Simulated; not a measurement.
Ionisation ladder of iodine, from I XLV to I LIII. Each ion is in the ground configuration listed by NIST, and IE = E(next ion) - E(this ion), with E = 0 for the bare nucleus. All-electron calculation, Dirac Kohn-Sham, exchange-only PBE, spin-unpolarised, spherical densities, finite nucleus; open shells fill j = l - 1/2 first; Fermi nuclear charge, rms radius 4.75 fm. Program: a radial shooting solver on a logarithmic mesh with Libxc functionals.

| species | configuration | E (hartree) | IE, Delta-SCF (eV) | IE, NIST (eV) | kind | error (eV) |
|---|---|---|---|---|---|---|
| I XLV | [He] 2s2 2p5 | -5076.33330 | 7578.6 | 7563 | theory | +15.6 |
| I XLVI | [He] 2s2 2p4 | -4797.82412 | 7810.5 | 7811 | theory | -0.5 |
| I XLVII | [He] 2s2 2p3 | -4510.79419 | 8044.0 | 8044 | theory | 0.0 |
| I XLVIII | [He] 2s2 2p2 | -4215.18313 | 8621.4 | 8601 | theory | +20.4 |
| I XLIX | [He] 2s2 2p1 | -3898.35221 | 8869.9 | 8867 | theory | +2.9 |
| I L | [He] 2s2 | -3572.38810 | 9227.3 | 9196 | theory | +31.3 |
| I LI | [He] 2s1 | -3233.29146 | 9423.5 | 9421.1 | theory | +2.4 |
| I LII | [He] | -2886.98437 | 38883 | 38717.0 | theory | +165.5 |
| I LIII | 1s1 | -1458.07821 | 39676 | 39721.5 | theory | -45.2 |

Reference values: NIST Atomic Spectra Database (exp. = measured, semi-emp. = semi-empirical, theory = theoretical value adopted there). The ionisation energy per charge of the ion left behind rises most, in proportion, at I LII ([He]), from 184.77 to 747.74 eV. Spin polarisation and multiplet splitting are left out, so open shells lie too high by an amount that depends on their filling.

Beside tabulated values, note that spin-unpolarised runs miss the spin-polarisation part of the exchange energy of open shells.

Run times: 9 timed runs behind this took 0.02 to 0.05 s of wall time each (median 0.04 s), on one thread (processor not recorded).
